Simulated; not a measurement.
Species: the astatine ion At50+. Configuration: [Ar] 3d10 4s2 4p5.

Calculated with a radial shooting solver on a logarithmic mesh with Libxc functionals: scalar-relativistic Kohn-Sham, LB94 model potential, spin-polarised, spherical densities, finite nucleus; open shells are filled with parallel spins first (spin-orbit coupling, left out, can overturn this in heavy ions); Fermi nuclear charge, rms radius 5.5391 fm.

Energy parts (eV):
| part | energy |
|---|---|
| kinetic | 661377.03 |
| electron-nucleus | -1334494.13 |
| Hartree | 109083.16 |
(The LB94 potential has no energy functional, so no total or exchange-correlation energy is given.)

Orbitals (lengths in bohr, moments of r in powers of bohr):
1s up: occ. 1; eigenvalue (eV) -98830.37; <r^2> 0.0003244; <r> 0.01527
1s down: occ. 1; eigenvalue (eV) -98830.27; <r^2> 0.0003244; <r> 0.01527
2s up: occ. 1; eigenvalue (eV) -20114.15; <r^2> 0.004882; <r> 0.06414
2s down: occ. 1; eigenvalue (eV) -20113.39; <r^2> 0.004882; <r> 0.06414
2p up: occ. 3; eigenvalue (eV) -17519.55; <r^2> 0.004207; <r> 0.05863
2p down: occ. 3; eigenvalue (eV) -17518.46; <r^2> 0.004207; <r> 0.05864
3s up: occ. 1; eigenvalue (eV) -6821.585; <r^2> 0.03057; <r> 0.1636
3s down: occ. 1; eigenvalue (eV) -6821.061; <r^2> 0.03058; <r> 0.1636
3p up: occ. 3; eigenvalue (eV) -6080.205; <r^2> 0.03162; <r> 0.1653
3p down: occ. 3; eigenvalue (eV) -6079.761; <r^2> 0.03164; <r> 0.1653
3d up: occ. 5; eigenvalue (eV) -5379.862; <r^2> 0.02589; <r> 0.1492
3d down: occ. 5; eigenvalue (eV) -5379.457; <r^2> 0.02590; <r> 0.1492
4s up: occ. 1; eigenvalue (eV) -3246.686; <r^2> 0.1205; <r> 0.3273
4s down: occ. 1; eigenvalue (eV) -3244.998; <r^2> 0.1203; <r> 0.3271
4p up: occ. 3; eigenvalue (eV) -2970.897; <r^2> 0.1302; <r> 0.3392
4p down: occ. 2; eigenvalue (eV) -2968.902; <r^2> 0.1300; <r> 0.3389

The highest occupied level is 4p down at -2968.9 eV. Spin moment in Bohr magnetons: 1. The density falls to 0.001 e/bohr^3 at r = 0.87 bohr.

Timing: the run behind this took 0.15 s (wall time) on one thread (processor not recorded).
